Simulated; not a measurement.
Geometry optimisation, DFT PBEsol, scalar-relativistic, plane waves, PAW.

The input (input.yaml):

```yaml
crystal:
  lattice:
    - [5.048742, 0.0, 0.0]
    - [2.524371, 4.372339, 0.0]
    - [0.0, 0.0, 16.776426]
  atoms:
    - { symbol: H, position: [0.1666667, 0.1666667, 0.0596075] }
    - { symbol: H, position: [0.6666667, 0.1666667, 0.0596075] }
    - { symbol: H, position: [0.1666667, 0.6666667, 0.0596075] }
    - { symbol: H, position: [0.6666667, 0.6666667, 0.0596075] }
    - { symbol: C, position: [0.1666667, 0.1666667, 0.1251757] }
    - { symbol: C, position: [0.6666667, 0.1666667, 0.1251757] }
    - { symbol: C, position: [0.1666667, 0.6666667, 0.1251757] }
    - { symbol: C, position: [0.6666667, 0.6666667, 0.1251757] }
    - { symbol: C, position: [-0.1666667, 0.3333333, 0.1558905] }
    - { symbol: C, position: [0.3333333, 0.3333333, 0.1558905] }
    - { symbol: C, position: [-0.1666667, 0.8333333, 0.1558905] }
    - { symbol: C, position: [0.3333333, 0.8333333, 0.1558905] }
    - { symbol: C, position: [-0.1666667, 0.3333333, 0.248035] }
    - { symbol: C, position: [0.3333333, 0.3333333, 0.248035] }
    - { symbol: C, position: [-0.1666667, 0.8333333, 0.248035] }
    - { symbol: C, position: [0.3333333, 0.8333333, 0.248035] }
    - { symbol: C, position: [0.0, 0.0, 0.2787498] }
    - { symbol: C, position: [0.5, 0.0, 0.2787498] }
    - { symbol: C, position: [0.0, 0.5, 0.2787498] }
    - { symbol: C, position: [0.5, 0.5, 0.2787498] }
    - { symbol: H, position: [0.5, 0.0, 0.344318] }
    - { symbol: H, position: [0.0, 0.5, 0.344318] }
    - { symbol: H, position: [0.5, 0.5, 0.344318] }
    - { symbol: Si, position: [0.710443, 0.2709729, 0.3991569] }
    - { symbol: H, position: [0.382649, 0.5079847, 0.4123897] }
    - { symbol: H, position: [0.8012272, -0.0568149, 0.4123897] }
    - { symbol: H, position: [0.9474526, 0.3617489, 0.4123897] }
basis:
  ecutwfc: 420.0
kpoints:
  mp_grid: { grid: [3, 3, 1] }
hamiltonian:
  xc: pbesol
  pseudopotentials: { kind: paw, paw: { folder: soft_1 } }
scf:
  occupations: { method: gaussian, width: 0.05 }
  lower_state_search: "off"
relax:
  f_tol: 0.03
  max_steps: 60
  adjacent_minimum: "off"
  constraints: [{ sites: [0, 1, 2, 3, 4, 5, 6, 7, 8, 9, 10, 11] }]
output:
  write_density: true
  write_potential: true
  elf: true
  volumetric_format: npy
```

Command:

```bash
$ dft run input.yaml --threads 1 --pin off --max-ram 3072MiB --backend cpu --events-out ev --progress --plain --runs-dir out
```

Question: Where does it end, and by what steps?

Answer: The forces met the threshold. The force dipped under the threshold on the way, but the program's further checks kept it going. Limits of this set-up: thin slab, slab without dipole correction, PAW files made for another functional. After 16 steps the energy has fallen by 4.911 eV; H25 moved furthest, 1.68 Å. Parted: H23–Si24 (1.44 → 2.68 Å). Joined: C17–Si24 (2.47 → 1.96 Å).

```tsv
step	energy less start (eV)	largest force component (eV/Å)	accepted
0	0.0000	4.906	yes
1	-1.5820	3.026	yes
2	-2.5547	1.713	yes
3	-3.1690	1.514	yes
4	-3.6591	1.015	yes
5	-4.0622	0.906	yes
6	-4.4083	0.323	yes
7	-4.6430	0.271	yes
8	-4.7864	0.387	yes
9	-4.8732	0.217	yes
10	-4.9081	0.023	yes
11	-4.9081	0.023	yes
12	-4.9093	0.014	yes
13	-4.9096	0.009	yes
14	-4.9106	0.049	yes
15	-4.9110	0.032	yes
16	-4.9112	0.002	yes
```

```xyz
27
Lattice="5.0487 0.0000 0.0000 2.5244 4.3723 0.0000 0.0000 0.0000 16.7764" Properties=species:S:1:pos:R:3
H 1.262 0.729 1.000
H 3.787 0.729 1.000
H 2.524 2.915 1.000
H 5.049 2.915 1.000
C 1.262 0.729 2.100
C 3.787 0.729 2.100
C 2.524 2.915 2.100
C 5.049 2.915 2.100
C 0.000 1.457 2.615
C 2.524 1.457 2.615
C 1.262 3.644 2.615
C 3.787 3.644 2.615
C 0.000 1.457 4.160
C 2.524 1.457 4.152
C 1.263 3.644 4.160
C 3.786 3.644 4.160
C 0.000 0.000 4.690
C 2.525 -0.003 4.633
C 1.259 2.187 4.633
C 3.789 2.188 4.633
H 2.525 -0.004 5.741
H 1.258 2.187 5.741
H 3.790 2.189 5.741
Si 5.049 0.000 6.650
H 3.867 0.705 7.243
H 5.029 -1.376 7.243
H 6.251 0.670 7.243
```

Whether the end is a true minimum wasn't checked by a vibrational analysis.

Time of the run: 3 min on 1 thread of Arm Neoverse V1, on a shared host, peak memory 0.53 GiB.
